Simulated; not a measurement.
Relaxed structures of C$_{2}$H$_{4}$OSi, singlet (PBE0-D4/def2-TZVP; forces vanish, vibrations not checked; lower isomers may exist, and structures with a doubtful reference or unclear bonds are left out; Å). Computed with an electronic-structure code (basis: def2-TZVPP); correlated methods freeze the cores.

(1) Rank them by CCSD(T) energy, lowest first, and give each one's height above the lowest. Links in brackets join atoms within 1.22 times the sum of their covalent radii (1.1 for two metals). (To be estimated.)
A.
C₂H₄OSi (O=CC=[SiH2])
```
8
angstrom
O 1.7236 1.7796 -0.4432
C 0.7466 1.0670 -0.4980
C 0.4708 -0.0287 0.4108
Si -0.9410 -0.9901 0.2611
H -0.0181 1.2335 -1.2888
H 1.2066 -0.2062 1.1896
H -1.2506 -2.1119 1.1692
H -1.9379 -0.7432 -0.8006
```
B.
a complex of C₂H₂OSi ([O][C][CH][SiH]) + H₂
```
8
angstrom
O 1.3102 0.6364 -1.2329
C 1.0959 0.3435 -0.1402
C 0.8192 -0.0360 1.0930
Si -0.1683 -1.5836 1.1723
H -1.7337 0.8445 -1.4889
H 1.1492 0.5479 1.9416
H -0.2044 -1.7538 -0.3454
H -2.1700 0.9797 -0.8983
```
C.
C₂H₄OSi (C=C[SiH]=O)
```
8
angstrom
O 2.0036 2.0773 -0.5241
C -0.7625 -0.8883 0.3005
C 0.3682 -0.2175 0.5229
Si 0.7811 1.1810 -0.5878
H -0.3001 1.3155 -1.6024
H 1.0229 -0.4978 1.3426
H -1.0747 -1.7277 0.9151
H -1.4295 -0.6207 -0.5161
```

T1 diagnostic: at most 0.019. The restricted Hartree–Fock reference is unstable towards an unrestricted one at one or more of these structures.

Answers

(1) Computed: C (0.0 kJ/mol), A (136.6 kJ/mol), B (221.9 kJ/mol). Heights count from the lowest.

For scale, one of the runs: CCSD(T)/def2-TZVPP, 191 basis functions, launched by `dft run in.yaml --threads 2 --pin off --events-out ev --progress --plain --max-ram 4352MiB`. Time: 54 s of wall clock on 2 CPU threads of an Arm Neoverse V1; the host was shared. Peak host memory: 2.1 GiB.
